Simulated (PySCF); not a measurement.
**`CC(=S)[C@H](C)[C@H](C)F`, C$_{6}$H$_{11}$FS**

Geometry (Å), atoms numbered from 1 in this order:
```xyz
19

C     2.069    0.432   -1.087
C     1.402    0.766    0.194
S     1.912    2.000    1.124
C     0.185   -0.017    0.608
C     0.283   -1.507    0.283
C    -1.054    0.633   -0.052
C    -2.374    0.111    0.493
F    -1.019    0.405   -1.416
H     2.839    1.165   -1.317
H     1.336    0.404   -1.893
H     2.528   -0.556   -1.029
H     0.056    0.117    1.687
H     0.219   -1.676   -0.788
H     1.225   -1.908    0.650
H    -0.523   -2.049    0.769
H    -0.995    1.723    0.068
H    -2.419    0.268    1.566
H    -2.483   -0.947    0.274
H    -3.196    0.645    0.022
```

Computed, not measured: TDDFT CAM-B3LYP/def2-SVPD circular dichroism and optical rotation, one conformer, gas phase (PySCF 2.14.0). Geometry: GFN2-xTB.

The molecule is flexible and this is one conformer; a measurement averages over conformers. States above about 7.7 eV (minus the energy of the highest occupied orbital) lie near or above the ionisation threshold and depend on the basis.

Draw the ECD and absorption spectra from the lowest 16 states, each a Gaussian of half-width 0.2 eV at 1/e height.


```
E (eV)  λ (nm)  Δε (L mol⁻¹ cm⁻¹)  ε (L mol⁻¹ cm⁻¹)
  2.05     605               0.00                 0
  2.15     577              +0.03             0.089
  2.25     552              +0.19             0.512
  2.35     528              +0.65              1.79
  2.45     507              +1.37              3.78
  2.55     487              +1.76              4.86
  2.65     468              +1.37              3.78
  2.75     451              +0.65              1.79
  2.85     435              +0.19             0.512
  2.95     421              +0.03             0.089
  3.05     407               0.00                 0
  3.15     394               0.00                 0
  3.25     382               0.00                 0
  3.35     370               0.00                 0
  3.45     360               0.00                 0
  3.55     349               0.00                 0
  3.65     340               0.00                 0
  3.75     331               0.00                 0
  3.85     322               0.00                 0
  3.95     314               0.00                 0
  4.05     306               0.00                 0
  4.15     299               0.00                 0
  4.25     292               0.00                 0
  4.35     285               0.00                 0
  4.45     279               0.00                 0
  4.55     273               0.00                 0
  4.65     267               0.00                 0
  4.75     261               0.00                 0
  4.85     256               0.00                 0
  4.95     251               0.00             0.387
  5.05     246               0.00              8.19
  5.15     241               0.00               105
  5.25     236              +0.03               819
  5.35     232              +0.15              3870
  5.45     228              +0.42             11100
  5.55     223              +0.74             19300
  5.65     220              +0.81             20400
  5.75     216              +0.63             13200
  5.85     212              -0.11              6100
  5.95     208              -4.74              4230
  6.05     205             -18.45              5560
  6.15     202             -35.43              5930
  6.25     198             -37.65              4120
  6.35     195             -21.94              2060
  6.45     192              -4.31              1250
  6.55     189              +4.85              1220
  6.65     187              +7.17              1060
  6.75     184              +8.32               824
  6.85     181             +10.59              1130
  6.95     178             +11.22              2180
  7.05     176              +9.94              3440
  7.15     173             +10.05              4310
  7.25     171             +11.67              4910
  7.35     169             +11.85              5180
  7.45     166              +7.95              4500
  7.55     164              +1.66              3710
  7.65     162              +0.66              4450
  7.75     160             +10.82              6590
  7.85     158             +25.63              8740
  7.95     156             +35.15              9610
  8.05     154             +38.47              8470
```
Δε uses R in velocity form, ε uses f in length form. Only the states computed contribute, so the short-wavelength end is incomplete.

Cost: the PySCF run behind this (19 atoms in its input) took 5 min of wall time on one thread of Arm Neoverse V1, with a peak memory of 1.2 GiB. The host was shared, so the time is rough.
